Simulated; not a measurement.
A set of 12 reactions (redistribution), with CCSD(T)/CBS values in kJ/mol:

| reaction | ΔE |
| --- | --- |
| `N[SiH]([SiH3])BF` + `[SiH3]Br` → `FB[SiH3]` + `N[SiH]([SiH3])Br` | -20.6 |
| `ClBCCl` + `CC[N](C)[AlH2]` → `CCN(C)BCl` + `[AlH2][CH2]Cl` | -46.5 |
| `[OH][Ge]([OH])([F])[Cl]` + `F[SiH]` → `[OH][GeH]([OH])[F]` + `F[Si]Cl` | -95.7 |
| `CBO[SiH2]F` + `CNC=[Se]` → `CBNC=[Se]` + `CO[SiH2]F` | 60.1 |
| `B[CH2][Zn][AlH][SiH3]` + `CB[SiH3]` → `[SiH3][BH][AlH][SiH3]` + `B[CH2][Zn][CH3]` | 62.7 |
| `[F][Al]([Br])[Br]` + `OC[SiH2]Br` → `[OH][Al]([F])[Br]` + `BrC[SiH2]Br` | -33.8 |
| `[CH3][GeH]([OH])[BH]O` + `BCCl` → `OBCCl` + `[BH2][GeH]([CH3])[OH]` | -22.1 |
| `[NH2][In]([F])[SH]` + `[OH][Hf]([F])([Cl])[Br]` → `[OH][In]([F])[SH]` + `[NH2][Hf]([F])([Cl])[Br]` | 51.4 |
| `CNB(N)O` + `O[CH2][In]([F])[F]` → `NB(O)CO` + `C[NH][In]([F])[F]` | 59.3 |
| `C[O][Ge]([F])([SH])[Cl]` + `C=C[SiH2][SiH2]O` → `C[O][Ge]([OH])([F])[Cl]` + `C=C[SiH2][SiH2]S` | 28.3 |
| `NB(O)CF` + `B[Si](O)(O)F` → `BB(N)O` + `O[Si](O)(F)CF` | 16.5 |
| `N[CH2][GaH][SiH3]` + `CBCl` → `[SiH3][GaH][Cl]` + `CBCN` | -52.1 |

Computed with an electronic-structure code on PBE0-D4/def2-TZVP structures; ΔE is electronic, products minus reactants. CBS: MP2 limit from def2 TZ/QZ plus the TZ coupled-cluster correction, frozen cores. This one scheme is used for every species. Functionals use def2-TZVPP. B3LYP here is the variant with VWN-RPA as its local correlation; programs differ in this. def2 core potentials past Kr. For Br, Ga, Ge, Hf, In, Se outer-core shells are correlated without core-valence functions, which leaves a few kJ/mol of doubt a bond. Scalar relativity is left out up to krypton. One conformer a species, not always the lowest.

**Question.** Give the mean, mean absolute and largest difference (level minus CCSD(T)/CBS, kJ/mol) for: r2SCAN-D4, PBE0-D4, B3LYP-D4, ωB97M-V, PBE, PBE0, B3LYP, HF/def2-TZVPP, MP2/def2-TZVPP, HF/def2-QZVPP, SCS-MP2/def2-QZVPP, HF/CBS(def2), MP2/CBS(def2), CCSD/CBS(def2). (Best estimate.)

**Answer.** The calculation gave: 
```
             level  mean  mean absolute  largest
         r2SCAN-D4   1.4            3.9     16.9
           PBE0-D4   1.8            3.4     11.9
          B3LYP-D4   1.7            3.8     14.9
           ωB97M-V   1.2            2.9      6.6
               PBE   1.6            4.6     17.5
              PBE0   1.9            3.7     11.5
             B3LYP   1.8            4.7     14.0
     HF/def2-TZVPP   2.5            7.9    -25.8
    MP2/def2-TZVPP   0.1            2.5     -8.2
     HF/def2-QZVPP   2.1            7.8    -26.5
SCS-MP2/def2-QZVPP  -0.1            1.6     -6.1
      HF/CBS(def2)   2.1            7.8    -26.6
     MP2/CBS(def2)  -0.4            2.3     -6.2
    CCSD/CBS(def2)   0.4            1.3     -3.5
```

The largest T1 diagnostic in the set is 0.017, for `CBNC=[Se]` (customary mark 0.02).

CCSD(T)/CBS is a level of theory with its own doubt, and the functionals carry their triple-zeta basis error, so these figures describe this set and don't rank the functionals.

Wall times of runs on species here (3 to 15 atoms): PBE0-D4/def2-TZVPP single point (48 runs), 0.4 to 20 s each on 2 to 4 threads, plus one NVIDIA H100 GPU for 3 of the runs; r2SCAN-D4/def2-TZVPP single point (48 runs), 1 to 16 s each on 2 to 4 threads, plus one NVIDIA H100 GPU for 3 of the runs; CCSD(T)/def2-QZVPP single point (7 runs), 2.8 to 89 s each on 2 to 4 threads, plus one NVIDIA H100 GPU for 5 of the runs; wB97M-V/def2-TZVPP single point (48 runs), 1.6 s to 2.9 min each on 2 to 4 threads, plus one NVIDIA H100 GPU for 3 of the runs; PBE0-D4/def2-TZVP relaxation (48 runs), 3 s to 2.7 min each on 2 to 4 threads, plus one NVIDIA H100 GPU for 6 of the runs; PBE0-D4/def2-TZVP vibrational analysis (28 runs), 3.7 s to 7.5 min each on 2 to 4 threads, plus one NVIDIA H100 GPU for 2 of the runs. They ran on various AMD EPYC, Arm Neoverse and Intel Xeon processors (where recorded). Some hosts and some GPUs were shared, and the program was a development build.
